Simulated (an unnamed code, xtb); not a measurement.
One start, two levels: C4H5Si (intended: SMILES [C]1=CC=C[SiH2]1), positions of C3 and Si5 exchanged.

```xyz
10

C      1.1619     0.1342    -0.9868
C      1.1074    -0.9569    -0.2436
C     -0.2649     1.3052    -0.6319
C     -0.8688     0.0387     0.6442
Si    -0.0386    -1.0099     0.6761
H      1.8149    -1.7719    -0.2600
H     -0.1620    -1.8711     1.3229
H     -1.7398     0.0967     1.2767
H     -1.1746     1.4688    -1.7626
H      0.1645     2.5662    -0.0350
```
Charge 0, spin multiplicity 2.

With GFN2-xTB (xtb) the first stationary point (minimum) lies 2443.0 kJ/mol below the start; C3 and Si5 stay exchanged, giving an isomer (relative to the intended structure: lost C1–Si5, C2–C3, C3–H7, Si5–H9 …; formed C1–C3, C2–Si5, C3–H9, C3–H10 …); point group Cs.

Q: What does PBE0/def2-TZVP, unrestricted (unnamed code) give from the same start?

A: The same connectivity: the first stationary point (minimum) lies 1463.8 kJ/mol below the start; C3 and Si5 stay exchanged (relative to the intended structure: lost C1–Si5, C2–C3, C3–H7, Si5–H9 …; formed C1–C3, C2–Si5, C3–H9, C3–H10 …); point group Cs.
Bonds (Å): C1–C2 1.321, C1–C3 1.480, C2–Si5 1.850, C2–H6 1.082, C3–C4 1.514, C3–H9 1.099, C3–H10 1.099, C4–Si5 1.713, C4–H8 1.080, Si5–H7 1.480; angles (°): C2–C1–C3 125.0, C1–C2–Si5 100.4, C1–C2–H6 127.1, Si5–C2–H6 132.5, C1–C3–C4 108.4, C1–C3–H9 109.4, C1–C3–H10 109.3, C4–C3–H9 111.9, C4–C3–H10 111.9, H9–C3–H10 105.8, C3–C4–Si5 105.8, C3–C4–H8 120.3, Si5–C4–H8 133.9, C2–Si5–C4 100.4 (the first ones only). GFN2-xTB: This xTB method has no spin polarisation; the multiplicity only sets the occupations.
PBE0: Another start of this set ends 62.1 kJ/mol lower at this level (the intended structure, SMILES [C]1=CC=C[SiH2]1; Cs).
PBE0: <S²> = 0.77. Bonds are judged by distance (1.2 times the sum of covalent radii, 1.32 for bridging hydrogen, 1.5 where pieces are held stiffly; atoms across a flat four-ring of two O, N, S or halogen bridges, and doubly bridged s-block atoms, are not joined).
